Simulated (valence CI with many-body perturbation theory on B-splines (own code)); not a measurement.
The numbers below are computed, except where a source is named.
# Basis-set convergence for Bh2+

Method: valence CI with perturbative core correlation (CI+MBPT): five valence electrons over a frozen Dirac-Fock core [Rn] 5f14, a basis of 7 s, 7 p, 8 d, 6 f, 4 g, 1 h functions for each j, with the one-electron correlation potential Σ1 (screened to all orders), the two-electron term Σ2, the three-electron term Σ3, Breit, model QED; selected single and double excitations, second order for the rest, scaled by the run's own slope (own B-spline code, finite nucleus).

No measured levels were compared; by estimate terms of the open shell hold to 2 to 4 % of their energy, and close levels can change places; different configurations can be misplaced against each other by 1,000 to 8,000 cm⁻¹. Among the levels kept, up to 2100 cm⁻¹ of a level comes from second order outside the variational space, and about a tenth of that is noise between levels of different J, which matters for small intervals. Only levels of the ground parity were solved; by the run's estimate the other parity begins above the list, which can be wrong where configurations are misplaced.

The reference run has the lowest level 6d4.7s 6D_1/2 [a] and an ionisation energy of 26.5827 eV. Its largest variational space holds 20000 state functions.

Names give the largest LS component (configuration and term), which can be under half, so a name can repeat, a term be missing and a line seem to break the LS rules; names also repeat where a configuration has a term twice. Letters in brackets count levels of one name in rising energy.

Changed runs:
A. basis 6 s, 6 p, 5 d, 5 f, 1 g
B. basis 5 s, 5 p, 4 d, 4 f

Excitation energies of the reference run in cm⁻¹, and shifts in cm⁻¹:

```
                 Level  Reference        A        B
         6d4.7s 6D_3/2       6561     -110     -137
        6d3.7s2 4F_3/2       7872     -109     +195
         6d4.7s 6D_5/2      11750     -153     -156
         6d4.7s 6D_7/2      14727     -118      -16
    6d3.7s2 4F_5/2 [a]      15472      +25     +304
     6d4.7s 6D_1/2 [b]      15912      -75      +88
         6d4.7s 6D_9/2      16264      -38     +222
        6d3.7s2 4P_3/2      18094     -125      +65
    6d3.7s2 4F_5/2 [b]      18259      -56     +215
     6d4.7s 4H_7/2 [a]      22080                  
        6d3.7s2 4F_7/2      22615     +0.6         
     6d4.7s 4G_5/2 [a]      22806     +186    +1036
Ionisation energy (eV)    26.5827  -0.0421  -0.0793
```

A blank means that the level has no clear partner in that run.

Run times: 3 timed runs behind this needed 2.4 to 5 min of wall time each, on one thread of Arm Neoverse V1. The hosts were shared with other jobs, which can slow a run.
